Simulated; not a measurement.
Two structures of C$_{3}$H$_{7}$Si, doublet, reached by relaxing down either side of one saddle point (PBE0-D4/def2-TZVP). Energies are electronic, without zero-point energy. Basis: def2-TZVPP and def2-QZVPP; cores frozen in the correlated methods; orbitals are unrestricted. Extrapolation: Hartree–Fock as exp(−7.88 √X), correlation as X^−2.97. First:

```json
{"atom": "C1", "x (Å)": "0.6937", "y (Å)": "-1.5430", "z (Å)": "0.8594"}
{"atom": "C2", "x (Å)": "1.0750", "y (Å)": "-0.7503", "z (Å)": "0.0419"}
{"atom": "C3", "x (Å)": "1.5176", "y (Å)": "0.2162", "z (Å)": "-0.9417"}
{"atom": "Si4", "x (Å)": "-2.0930", "y (Å)": "0.4289", "z (Å)": "0.7076"}
{"atom": "H5", "x (Å)": "0.3690", "y (Å)": "-2.2528", "z (Å)": "1.5827"}
{"atom": "H6", "x (Å)": "1.0305", "y (Å)": "1.1813", "z (Å)": "-0.7804"}
{"atom": "H7", "x (Å)": "2.5980", "y (Å)": "0.3668", "z (Å)": "-0.8808"}
{"atom": "H8", "x (Å)": "1.2767", "y (Å)": "-0.1200", "z (Å)": "-1.9529"}
{"atom": "H9", "x (Å)": "-1.9499", "y (Å)": "0.0853", "z (Å)": "-0.7311"}
{"atom": "H10", "x (Å)": "-1.0620", "y (Å)": "1.4161", "z (Å)": "1.1222"}
{"atom": "H11", "x (Å)": "-3.4557", "y (Å)": "0.9716", "z (Å)": "0.9731"}
```

Second:

```xyz
11
angstrom
C -0.2485 -1.0223 0.4703
C 0.9210 -0.7953 -0.0689
C 1.6918 0.2407 -0.7482
Si -1.6203 0.2450 0.5428
H -0.4517 -2.0022 0.9075
H 1.1166 1.1697 -0.8635
H 2.6034 0.4723 -0.1902
H 1.9982 -0.0952 -1.7428
H -2.8301 -0.2480 -0.1699
H -1.1743 1.5134 -0.0903
H -2.0062 0.5219 1.9532
```

Question: Which bonds change from the first to the second?

Answer: C₃H₄ (C#CC) + SiH₃ → C₃H₇Si ([CH3][C][CH][SiH3]); bonds formed: C1–Si4.

Question: Give the saddle point's structure and its height above each. (An estimate is asked for; the value comes from the calculation.)

Answer: Computed: 4.22 kcal/mol above the first and 28.58 kcal/mol above the second (CCSD(T) at an estimated basis limit (MP2 extrapolated from triple and quadruple zeta, plus CCSD(T) − MP2 in triple zeta)).
C1  (0.292, -1.261, 0.810)
C2  (0.961, -0.633, 0.016)
C3  (1.621, 0.236, -0.932)
Si4  (-1.863, 0.270, 0.712)
H5  (-0.045, -1.993, 1.506)
H6  (1.260, 1.263, -0.826)
H7  (2.702, 0.239, -0.772)
H8  (1.429, -0.091, -1.956)
H9  (-2.131, -0.085, -0.708)
H10  (-1.052, 1.517, 0.765)
H11  (-3.175, 0.538, 1.385)
(Å)

The T1 diagnostic stays at or below 0.028. ⟨S²⟩ of the unrestricted Hartree–Fock references: 0.75 to 0.91 (a pure state has 0.75). The unrestricted reference is spin-contaminated, which hurts MP2 most.

Radical steps of this kind take place in plasma deposition and etching.

Labels in which every atom is bracketed show which atoms are joined, not bond orders.

For scale, one of the runs: CCSD(T)/def2-TZVPP, 233 basis functions, launched by `dft run in.yaml --threads 8 --pin off --events-out ev --progress --plain --max-ram 19148MiB`. The run took 97 s on 8 CPU threads of a Oxide Virtual Turin-like (shared host), with 11 GiB of host memory at its peak.
